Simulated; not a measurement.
Sm I, configuration [Xe] 4f(up 5, down 1) 6s2 (spins set by hand, not the high-spin state).

All-electron calculation, non-relativistic Kohn-Sham, LDA (Slater exchange, Perdew-Wang correlation), spin-polarised, spherical densities, point nucleus; relativity is left out, which matters for an element this heavy. Program: a radial shooting solver on a logarithmic mesh with Libxc functionals.

Energy parts (eV):
| part | energy |
|---|---|
| total | -272966.49 |
| kinetic | 272846.38 |
| electron-nucleus | -647672.23 |
| Hartree | 107855.02 |
| exchange-correlation | -5995.67 |

Orbitals (lengths in bohr, moments of r in powers of bohr):
| orbital | occ. | eigenvalue (eV) | <1/r> | <r^4> |
|---|---|---|---|---|
| 1s up | 1 | -44005.46 | 61.42 | 1.623e-06 |
| 1s down | 1 | -44005.46 | 61.42 | 1.623e-06 |
| 2s up | 1 | -6952.129 | 14.25 | 0.0002761 |
| 2s down | 1 | -6952.059 | 14.25 | 0.0002761 |
| 2p up | 3 | -6604.657 | 14.28 | 0.0001764 |
| 2p down | 3 | -6604.615 | 14.28 | 0.0001764 |
| 3s up | 1 | -1516.893 | 5.341 | 0.01050 |
| 3s down | 1 | -1515.276 | 5.344 | 0.01048 |
| 3p up | 3 | -1363.172 | 5.282 | 0.009665 |
| 3p down | 3 | -1361.685 | 5.285 | 0.009641 |
| 3d up | 5 | -1075.756 | 5.178 | 0.007097 |
| 3d down | 5 | -1074.651 | 5.181 | 0.007070 |
| 4s up | 1 | -296.3104 | 2.272 | 0.2621 |
| 4s down | 1 | -293.1077 | 2.272 | 0.2625 |
| 4p up | 3 | -237.2051 | 2.179 | 0.3033 |
| 4p down | 3 | -234.0201 | 2.178 | 0.3041 |
| 4d up | 5 | -132.2234 | 1.971 | 0.4442 |
| 4d down | 5 | -129.0851 | 1.969 | 0.4480 |
| 4f up | 5 | -7.0010 | 1.427 | 4.176 |
| 4f down | 1 | -4.2842 | 1.394 | 6.353 |
| 5s up | 1 | -38.9550 | 0.8792 | 9.421 |
| 5s down | 1 | -37.4702 | 0.8681 | 9.890 |
| 5p up | 3 | -23.2487 | 0.7702 | 16.74 |
| 5p down | 3 | -22.0767 | 0.7568 | 17.96 |
| 6s up | 1 | -3.5444 | 0.2796 | 807.4 |
| 6s down | 1 | -3.4307 | 0.2749 | 861.1 |

The highest occupied level is 6s down at -3.431 eV. Summed over all electrons, <r^2> = 88.37 bohr^2, which gives a Langevin (diamagnetic) susceptibility term of -70 x 10^-6 cm^3/mol.

Cost: the calculation behind this took 0.2 s on one thread (processor not recorded).
